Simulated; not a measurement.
Born–Oppenheimer molecular dynamics of FGe2H5 (8 atoms, charge 0, multiplicity 1). It starts from a relaxed structure.

Computed with RKS BLYP-D4/def2-SVP.

| Quantity | Value |
| --- | --- |
| ensemble | NVE (velocity Verlet) |
| time step | 1 fs |
| steps asked | 166 |
| starting velocities drawn for | 50 K |
| seed | 744497 |

Frames 10 fs apart, positions in Å, forces in eV/Å.

Velocities at 30 fs (Å/ps):

```
Ge -0.06 0.11 -0.06
H 3.18 1.50 -5.31
H 6.38 -3.63 -1.20
Ge 0.12 -0.04 0.00
H -2.46 -8.42 -3.80
H -5.12 3.45 5.90
H 2.98 0.37 2.73
F -0.49 0.08 0.34
```

```xyz
8
Properties=species:S:1:pos:R:3:forces:R:3 time_fs=30 energy_less_start_eV=0.024 T=19
Ge 0.041 0.037 0.054 -0.35 -0.16 0.36
H -0.285 -0.340 1.556 0.08 0.09 -0.32
H 1.558 0.130 -0.176 0.35 0.01 0.00
Ge -1.155 1.988 -0.808 0.28 -0.22 -0.15
H -2.663 1.707 -0.874 -0.23 0.01 -0.02
H -0.854 3.157 0.140 -0.01 0.32 0.14
H -0.586 2.297 -2.221 -0.09 0.05 0.02
F -0.505 -1.340 -0.923 -0.02 -0.10 -0.03
8
Properties=species:S:1:pos:R:3:forces:R:3 time_fs=40 energy_less_start_eV=0.008 T=40
Ge 0.041 0.037 0.053 0.28 -0.12 -0.03
H -0.262 -0.329 1.533 -0.06 -0.01 0.07
H 1.591 0.099 -0.165 -0.11 0.03 0.02
Ge -1.153 1.988 -0.807 -0.04 0.11 0.04
H -2.668 1.659 -0.914 0.04 0.05 0.00
H -0.943 3.199 0.156 -0.03 -0.07 -0.09
H -0.587 2.335 -2.211 -0.04 0.04 0.01
F -0.510 -1.341 -0.921 -0.04 -0.03 -0.01
8
Properties=species:S:1:pos:R:3:forces:R:3 time_fs=50 energy_less_start_eV=0.016 T=30
Ge 0.044 0.036 0.053 0.35 -0.09 -0.14
H -0.281 -0.313 1.524 -0.08 -0.04 0.17
H 1.603 0.095 -0.143 -0.21 0.01 0.00
Ge -1.152 1.988 -0.807 -0.37 0.29 -0.01
H -2.669 1.640 -0.958 0.16 -0.01 0.04
H -1.052 3.237 0.137 0.07 -0.21 -0.06
H -0.620 2.401 -2.203 0.07 -0.03 -0.04
F -0.518 -1.344 -0.919 0.02 0.07 0.03
8
Properties=species:S:1:pos:R:3:forces:R:3 time_fs=60 energy_less_start_eV=0.028 T=15
Ge 0.049 0.034 0.052 -0.54 -0.09 0.42
H -0.346 -0.303 1.550 0.14 0.07 -0.36
H 1.567 0.098 -0.134 0.41 -0.03 -0.03
Ge -1.154 1.991 -0.808 0.08 -0.11 -0.37
H -2.629 1.598 -0.980 -0.26 -0.08 -0.02
H -1.091 3.194 0.140 0.09 0.24 0.28
H -0.610 2.437 -2.198 0.03 -0.06 0.07
F -0.524 -1.344 -0.915 0.05 0.05 0.02
8
Properties=species:S:1:pos:R:3:forces:R:3 time_fs=70 energy_less_start_eV=0.028 T=15
Ge 0.052 0.031 0.053 0.38 0.18 -0.38
H -0.350 -0.290 1.498 -0.04 -0.11 0.41
H 1.625 0.070 -0.122 -0.37 -0.03 0.05
Ge -1.157 1.995 -0.811 -0.14 0.01 0.24
H -2.647 1.544 -0.995 0.20 0.16 0.02
H -1.071 3.175 0.233 -0.04 -0.23 -0.26
H -0.567 2.442 -2.172 -0.02 0.06 -0.03
F -0.529 -1.341 -0.911 0.03 -0.04 -0.05
8
Properties=species:S:1:pos:R:3:forces:R:3 time_fs=80 energy_less_start_eV=0.017 T=29
Ge 0.055 0.030 0.054 -0.27 -0.03 0.28
H -0.326 -0.308 1.545 0.03 0.07 -0.21
H 1.596 0.022 -0.089 0.16 0.06 -0.07
Ge -1.160 1.997 -0.813 0.21 -0.23 0.06
H -2.635 1.579 -1.012 -0.08 0.03 -0.03
H -1.069 3.116 0.248 -0.02 0.16 0.05
H -0.543 2.479 -2.150 -0.03 0.03 -0.03
F -0.531 -1.341 -0.910 0.01 -0.07 -0.05
8
Properties=species:S:1:pos:R:3:forces:R:3 time_fs=90 energy_less_start_eV=0.015 T=31
Ge 0.057 0.028 0.056 -0.23 -0.05 0.06
H -0.301 -0.303 1.545 -0.02 0.03 -0.11
H 1.600 0.028 -0.104 0.09 0.07 -0.07
Ge -1.161 1.997 -0.814 0.20 0.04 -0.01
H -2.648 1.649 -1.047 -0.09 -0.09 -0.01
H -1.091 3.128 0.244 0.02 0.08 0.07
H -0.548 2.535 -2.140 -0.01 -0.08 0.05
F -0.533 -1.343 -0.910 0.03 0.00 0.02
8
Properties=species:S:1:pos:R:3:forces:R:3 time_fs=100 energy_less_start_eV=0.028 T=14
Ge 0.056 0.026 0.057 0.20 0.19 -0.57
H -0.304 -0.286 1.517 -0.04 -0.11 0.33
H 1.620 0.093 -0.170 -0.35 -0.04 0.08
Ge -1.161 1.998 -0.814 -0.21 0.24 0.27
H -2.671 1.663 -1.081 0.25 -0.02 0.07
H -1.106 3.163 0.251 0.00 -0.25 -0.19
H -0.542 2.540 -2.127 0.06 -0.04 -0.07
F -0.533 -1.347 -0.910 0.08 0.03 0.07
8
Properties=species:S:1:pos:R:3:forces:R:3 time_fs=110 energy_less_start_eV=0.030 T=12
Ge 0.055 0.026 0.055 -0.67 0.11 0.30
H -0.290 -0.314 1.565 0.14 0.06 -0.39
H 1.562 0.132 -0.194 0.45 -0.06 0.00
Ge -1.161 2.000 -0.812 0.29 -0.31 -0.16
H -2.626 1.625 -1.082 -0.25 -0.05 -0.04
H -1.109 3.129 0.222 0.01 0.30 0.24
H -0.501 2.490 -2.132 -0.02 -0.02 0.03
F -0.529 -1.349 -0.907 0.06 -0.03 0.02
8
Properties=species:S:1:pos:R:3:forces:R:3 time_fs=120 energy_less_start_eV=0.020 T=24
Ge 0.050 0.028 0.052 0.39 0.16 -0.23
H -0.217 -0.344 1.523 -0.11 -0.04 0.27
H 1.608 0.108 -0.184 -0.27 -0.01 0.01
Ge -1.159 2.000 -0.811 -0.01 -0.06 0.16
H -2.636 1.585 -1.087 0.09 0.10 0.02
H -1.112 3.168 0.236 -0.02 -0.15 -0.18
H -0.472 2.438 -2.134 -0.06 0.05 0.02
F -0.522 -1.353 -0.902 -0.02 -0.06 -0.06
8
Properties=species:S:1:pos:R:3:forces:R:3 time_fs=130 energy_less_start_eV=0.016 T=30
Ge 0.046 0.032 0.050 0.20 -0.14 0.15
H -0.209 -0.358 1.541 -0.09 0.08 -0.04
H 1.591 0.077 -0.182 -0.05 0.07 -0.03
Ge -1.157 1.999 -0.808 -0.12 -0.05 0.03
H -2.637 1.603 -1.088 0.08 0.04 0.03
H -1.122 3.189 0.195 0.02 -0.06 -0.01
H -0.485 2.432 -2.134 0.01 0.05 -0.07
F -0.517 -1.359 -0.901 -0.06 0.02 -0.05
8
Properties=species:S:1:pos:R:3:forces:R:3 time_fs=140 energy_less_start_eV=0.021 T=24
Ge 0.045 0.033 0.048 -0.33 -0.17 0.26
H -0.281 -0.312 1.552 0.08 0.06 -0.26
H 1.562 0.105 -0.204 0.30 0.02 0.01
Ge -1.155 1.996 -0.806 0.14 -0.04 -0.35
H -2.628 1.642 -1.074 -0.22 -0.08 -0.01
H -1.110 3.184 0.169 0.06 0.17 0.24
H -0.512 2.454 -2.151 -0.02 -0.04 0.07
F -0.514 -1.364 -0.901 -0.01 0.09 0.04
```

Of the whole run (166 fs, mean temperature of the second half 22 K): The conserved energy stayed within 0.096 meV per atom of its start (net change 0.087 meV per atom), so the integration is sound. Over the second half the temperature averaged 0.44 of the 50 K drawn at the start: a run that starts near a minimum puts about half its kinetic energy into the potential. A run of 0.17 ps of so small a system gives no equilibrium averages.

Run time: 2.1 min on 4 threads of Arm Neoverse V2, with other jobs on the host, peak memory 0.15 GiB.
